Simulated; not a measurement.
Reactions of CH6FN2P, SMILES `NPNCF`.

Gas-phase electronic energies from the program, PBE0-D4/def2-TZVP geometries. CCSD(T)/CBS is the MP2 limit (def2-TZVPP, def2-QZVPP) plus CCSD(T) − MP2 in def2-TZVPP, frozen cores. This one scheme is used for every species, atoms too. For atomizations the MP2-based limit and the directly extrapolated one differ by several kJ/mol either way, and by 10 to 25 for some Ge, Se and Sn compounds, so smaller differences from it don't rank the levels. Functionals use def2-TZVPP. No spin–orbit coupling; open shells (•) take unrestricted orbitals. Spin–orbit coupling would lower the free atoms: a little for C, F. def2 core potentials past Kr. Bonds to Te, Zn are less sure, by a few kJ/mol each and by 10 to 20 or more in all where they break to atoms, as the def2 sets lack core-valence functions. Scalar relativity is left out up to krypton. One conformer a species, not always the lowest.

```csv
reaction,r2SCAN-D4 (kJ/mol),PBE-D4 (kJ/mol),CCSD(T)/CBS(def2) (kJ/mol)
`NPNCF` + `[F][ZnH]` → `N[PH][Zn][F]` + `NCF`,-14,-20,-12
`NPNCF` + `[SiH3]S` → `NPS[SiH3]` + `NCF`,-27,-32,-22
`NPNCF` + `C[SiH2]F` → `C[SiH](F)PN` + `NCF`,-2,-8,3
`NPNCF` + `[AlH3]` → `N[PH][AlH2]` + `NCF`,-21,-26,-16
`NPNCF` → C• + F• + 6 H• + 2 N• + P•,3786,3920,3799
`NPNCF` + H₂Te → `NP[TeH]` + `NCF`,-35,-41,-31
```

Largest T1 diagnostic: 0.018, for `[F][ZnH]`.

Wall-clock times of runs on species here (3 to 12 atoms): PBE-D4/def2-TZVPP single point (12 runs), 0.3 to 4 s each; PBE0-D4/def2-TZVP vibrational analysis (11 runs), 1.5 s to 2.7 min each. They ran on 2 to 4 threads of various AMD EPYC, Arm Neoverse and Intel Xeon processors (where recorded). Some hosts were shared, and the program was a development build.
